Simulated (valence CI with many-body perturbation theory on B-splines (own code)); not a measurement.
# Fm LXXXV: E2, M1, M2 decay

Calculated by configuration interaction combined with many-body perturbation theory (CI+MBPT): six valence electrons over a frozen Dirac-Fock core [Ne], a basis of 9 s, 9 p, 8 d, 6 f, 3 g, 1 h functions for each j, with the one-electron correlation potential Σ1, the two-electron term Σ2, the three-electron term Σ3, Breit, model QED; selected CI, second order for the rest, scaled by the run's own slope (own B-spline code, finite nucleus).

The last digits are not significant, and no measured levels were compared; by estimate large intervals hold to a few tenths of a per cent, small ones and those within an open d or f shell to about a per cent. Among the levels kept, up to 1400 cm⁻¹ of a level comes from second order outside the variational space, and about a tenth of that is noise between levels of different J, which matters for small intervals.

Lines 1 to 44 of 44 in falling wavelength, among levels below 169.87 Ry, chosen from the decays that carry over 1 % of a level's rate. Wavelengths and rates use the calculated energies. Electric multipoles are in the length gauge with retardation, E1 and E2 with the static RPA response of the core. M1 uses the relativistic operator with retardation. Weak lines are less certain than strong ones. Lines between different terms over intervals too small for the method are left out, as are lines whose strength nearly cancels. The highest levels of a list are the least certain.

Levels are named by their leading jj configuration (3d3/2^4 stands for four electrons in 3d with j = 3/2), which in mixed levels can hold well under half, so a name can repeat and another be missing. Letters in brackets count levels of one name in rising energy.

```csv
λ vac (nm),Upper,Lower,Type,A (s⁻¹),Branch %
2709,(3s^2 3p1/2^2 3p3/2 3d3/2) J=0,(3s^2 3p1/2^2 3p3/2 3d3/2) J=1,M1,1.56e+00,57.8
87.99,(3s^2 3p1/2^2 3p3/2 3d3/2) J=0,(3s^2 3p1/2^2 3p3/2 3d3/2) J=2,E2,4.62e-01,17.1
42.07,(3s^2 3p1/2^2 3p3/2^2) J=0,(3s^2 3p1/2^2 3p3/2^2) J=2,E2,2.60e+01,100.0
3.957,(3s^2 3p1/2^2 3p3/2 3d5/2) J=4,(3s^2 3p1/2^2 3p3/2 3d3/2) J=3,M1,1.76e+08,99.7
3.418,(3s^2 3p1/2^2 3p3/2 3d3/2) J=0,(3s^2 3p1/2^2 3p3/2^2) J=2,M2,6.82e-01,25.2
0.8168,(3s^2 3p1/2 3p3/2^2 3d5/2) J=4 [a],(3s^2 3p1/2^2 3p3/2 3d5/2) J=3,M1,9.91e+09,29.8
0.8165,(3s^2 3p1/2 3p3/2^2 3d5/2) J=3 [a],(3s^2 3p1/2^2 3p3/2 3d5/2) J=3,M1,4.09e+09,9.2
0.8076,(3s^2 3p1/2 3p3/2^2 3d5/2) J=4 [b],(3s^2 3p1/2^2 3p3/2 3d5/2) J=3,M1,2.34e+09,11.3
0.8057,(3s^2 3p1/2 3p3/2^2 3d5/2) J=5,(3s^2 3p1/2^2 3p3/2 3d5/2) J=3,E2,8.62e+08,4.6
0.8033,(3s^2 3p1/2 3p3/2^2 3d5/2) J=3 [a],(3s^2 3p1/2^2 3p3/2 3d5/2) J=2,M1,1.60e+10,36.0
0.8006,(3s^2 3p1/2 3p3/2^2 3d3/2) J=2 [a],(3s^2 3p1/2^2 3p3/2 3d3/2) J=1,M1,4.87e+09,6.1
0.8006,(3s^2 3p1/2 3p3/2^3) J=1,(3s^2 3p1/2^2 3p3/2^2) J=0,M1,1.07e+10,22.8
0.8003,(3s^2 3p1/2 3p3/2^2 3d3/2) J=2 [a],(3s^2 3p1/2^2 3p3/2 3d3/2) J=3,M1,4.22e+09,5.3
0.7997,(3s^2 3p1/2 3p3/2^2 3d5/2) J=2 [a],(3s^2 3p1/2^2 3p3/2 3d5/2) J=1,M1,1.77e+10,14.4
0.7994,(3s^2 3p1/2 3p3/2^2 3d3/2) J=0,(3s^2 3p1/2^2 3p3/2 3d3/2) J=1,M1,3.24e+10,46.0
0.7966,(3s^2 3p1/2 3p3/2^2 3d5/2) J=4 [a],(3s^2 3p1/2^2 3p3/2 3d5/2) J=4,M1,2.20e+10,66.2
0.7966,(3s^2 3p1/2 3p3/2^2 3d5/2) J=4 [a],(3s^2 3p1/2^2 3p3/2 3d5/2) J=4,E2,5.53e+08,1.7
0.7962,(3s^2 3p1/2 3p3/2^2 3d5/2) J=3 [a],(3s^2 3p1/2^2 3p3/2 3d5/2) J=4,M1,7.64e+09,17.2
0.7962,(3s^2 3p1/2 3p3/2^2 3d5/2) J=3 [a],(3s^2 3p1/2^2 3p3/2 3d5/2) J=4,E2,8.50e+08,1.9
0.7950,(3s^2 3p1/2 3p3/2^2 3d5/2) J=3 [b],(3s^2 3p1/2^2 3p3/2 3d5/2) J=1,E2,1.07e+09,4.4
0.7950,(3s^2 3p1/2 3p3/2^2 3d3/2) J=3 [a],(3s^2 3p1/2^2 3p3/2 3d3/2) J=3,M1,1.95e+10,2.7
0.7947,(3s^2 3p1/2 3p3/2^2 3d5/2) J=4 [b],(3s^2 3p1/2^2 3p3/2 3d5/2) J=2,E2,1.26e+09,6.1
0.7943,(3s^2 3p1/2 3p3/2^3) J=2,(3s^2 3p1/2^2 3p3/2^2) J=0,E2,7.79e+08,1.6
0.7936,(3s^2 3p1/2 3p3/2^2 3d3/2) J=2 [a],(3s^2 3p1/2^2 3p3/2 3d3/2) J=2,M1,1.71e+10,21.4
0.7924,(3s^2 3p1/2 3p3/2^2 3d3/2) J=0,(3s^2 3p1/2^2 3p3/2 3d3/2) J=2,E2,8.05e+08,1.1
0.7906,(3s^2 3p1/2 3p3/2^2 3d3/2) J=4,(3s^2 3p1/2^2 3p3/2 3d3/2) J=3,M1,5.42e+09,60.1
0.7906,(3s^2 3p1/2 3p3/2^2 3d3/2) J=4,(3s^2 3p1/2^2 3p3/2 3d3/2) J=3,E2,2.01e+09,22.2
0.7903,(3s^2 3p1/2 3p3/2^2 3d5/2) J=1 [a],(3s^2 3p1/2^2 3p3/2 3d5/2) J=2,M1,2.21e+10,2.9
0.7878,(3s^2 3p1/2 3p3/2^2 3d5/2) J=4 [b],(3s^2 3p1/2^2 3p3/2 3d5/2) J=4,M1,3.88e+09,18.7
0.7878,(3s^2 3p1/2 3p3/2^2 3d5/2) J=4 [b],(3s^2 3p1/2^2 3p3/2 3d5/2) J=4,E2,1.20e+09,5.8
0.7860,(3s^2 3p1/2 3p3/2^2 3d5/2) J=3 [b],(3s^2 3p1/2^2 3p3/2 3d5/2) J=3,M1,3.37e+08,1.4
0.7860,(3s^2 3p1/2 3p3/2^2 3d5/2) J=5,(3s^2 3p1/2^2 3p3/2 3d5/2) J=4,M1,5.49e+09,29.0
0.7860,(3s^2 3p1/2 3p3/2^2 3d5/2) J=5,(3s^2 3p1/2^2 3p3/2 3d5/2) J=4,E2,1.82e+09,9.6
0.7857,(3s^2 3p1/2 3p3/2^3) J=1,(3s^2 3p1/2^2 3p3/2^2) J=2,M1,2.80e+10,59.6
0.7857,(3s^2 3p1/2 3p3/2^3) J=1,(3s^2 3p1/2^2 3p3/2^2) J=2,E2,2.06e+09,4.4
0.7840,(3s^2 3p1/2 3p3/2^2 3d3/2) J=4,(3s^2 3p1/2^2 3p3/2 3d3/2) J=2,E2,8.80e+08,9.8
0.7795,(3s^2 3p1/2 3p3/2^3) J=2,(3s^2 3p1/2^2 3p3/2^2) J=2,M1,1.68e+10,35.6
0.7795,(3s^2 3p1/2 3p3/2^3) J=2,(3s^2 3p1/2^2 3p3/2^2) J=2,E2,2.94e+09,6.2
0.7782,(3s^2 3p1/2 3p3/2^2 3d5/2) J=2 [a],(3s^2 3p1/2^2 3p3/2 3d5/2) J=2,M1,3.81e+09,3.1
0.7738,(3s^2 3p1/2 3p3/2^2 3d5/2) J=3 [b],(3s^2 3p1/2^2 3p3/2 3d5/2) J=2,M1,1.05e+09,4.3
0.7738,(3s^2 3p1/2 3p3/2^2 3d5/2) J=3 [b],(3s^2 3p1/2^2 3p3/2 3d5/2) J=2,E2,3.26e+08,1.3
0.7716,(3s^2 3p1/2 3p3/2^2 3d5/2) J=2 [a],(3s^2 3p1/2^2 3p3/2 3d5/2) J=4,E2,1.75e+09,1.4
0.7673,(3s^2 3p1/2 3p3/2^2 3d5/2) J=3 [b],(3s^2 3p1/2^2 3p3/2 3d5/2) J=4,M1,1.44e+10,59.5
0.7673,(3s^2 3p1/2 3p3/2^2 3d5/2) J=3 [b],(3s^2 3p1/2^2 3p3/2 3d5/2) J=4,E2,7.29e+08,3.0
```

The run behind this needed 12 min of wall time on one thread of Intel Xeon at 2.3 GHz. The host was shared, so the time is rough.
